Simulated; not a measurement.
Md2+, 99 electrons, occupied as [Rn] 5f13.

Calculated with a radial shooting solver on a logarithmic mesh with Libxc functionals: Dirac Kohn-Sham, Slater X-alpha with alpha = 0.667, spin-unpolarised, spherical densities, point nucleus; open shells are shared between the two j in proportion to 2j + 1.

Energy parts (eV):
part                   energy
total              -974961.93
kinetic            1274546.72
electron-nucleus  -2591936.06
Hartree             357233.57
exchange            -14806.16

Orbitals (lengths in bohr, moments of r in powers of bohr; r(max) is where P^2 peaks):
orbital     occ.  eigenvalue (eV)   <1/r>    r(max)      <r>  small-component weight
1s1/2          2        -146148.9   148.0  0.006746  0.01178                1.60e-01
2s1/2          2        -28323.44   38.24   0.04174  0.04855                3.84e-02
2p1/2          2        -27378.55   38.04   0.02890  0.03876                3.85e-02
2p3/2          4        -21214.92   25.41   0.03910  0.05032                3.11e-02
3s1/2          2        -7360.791   13.70    0.1187   0.1272                1.33e-02
3p1/2          2        -6934.064   13.56    0.1092   0.1188                1.33e-02
3p3/2          4        -5479.264   10.20    0.1292   0.1395                1.11e-02
3d3/2          4        -4834.371   10.11   0.09854   0.1196                1.10e-02
3d5/2          6        -4557.521   9.507    0.1037   0.1255                1.05e-02
4s1/2          2        -1979.374   5.867    0.2630   0.2743                5.02e-03
4p1/2          2        -1782.704   5.743    0.2582   0.2713                4.91e-03
4p3/2          4        -1385.765   4.589    0.2961   0.3106                4.06e-03
4d3/2          4        -1082.908   4.419    0.2825   0.3039                3.85e-03
4d5/2          6        -1013.020   4.206    0.2929   0.3151                3.65e-03
4f5/2          6        -613.4826   3.972    0.2436   0.2972                3.31e-03
4f7/2          8        -593.9490   3.893    0.2480   0.3025                3.23e-03
5s1/2          2        -466.1781   2.671    0.5334   0.5556                1.77e-03
5p1/2          2        -384.7146   2.553    0.5440   0.5719                1.66e-03
5p3/2          4        -280.3746   2.107    0.6192   0.6547                1.33e-03
5d3/2          4        -163.2604   1.887    0.6538   0.7142                1.10e-03
5d5/2          6        -147.9470   1.800    0.6773   0.7425                1.03e-03
6s1/2          2         -75.4052   1.100     1.119    1.230                4.21e-04
6p1/2          2         -51.2842  0.9724     1.212    1.373                3.35e-04
6p3/2          4         -35.5956  0.7758     1.440    1.661                2.24e-04
5f5/2    5.57143         -19.9781   1.267    0.7982    1.064                5.52e-04
5f7/2    7.42857         -17.8303   1.222    0.8160    1.108                5.19e-04

The highest occupied level is 5f7/2 at -17.830 eV. For comparison, the ionisation energy in NIST's Atomic Spectra Database is 24.3 eV (semi-empirical). In exact Kohn-Sham theory the highest level is minus the ionisation energy, but local and semilocal functionals leave it too shallow, through self-interaction and a potential that decays too fast; potentials with the right tail come closer. The density falls to 0.001 e/bohr^3 at r = 3.51 bohr. Summed over all electrons, <r^2> = 52.44 bohr^2, which gives a Langevin (diamagnetic) susceptibility term of -41.5 x 10^-6 cm^3/mol.

Beside tabulated values, note that spin-unpolarised runs miss the spin-polarisation part of the exchange energy of open shells.

Time and hardware: the run behind this took 0.16 s on one thread (processor not recorded).
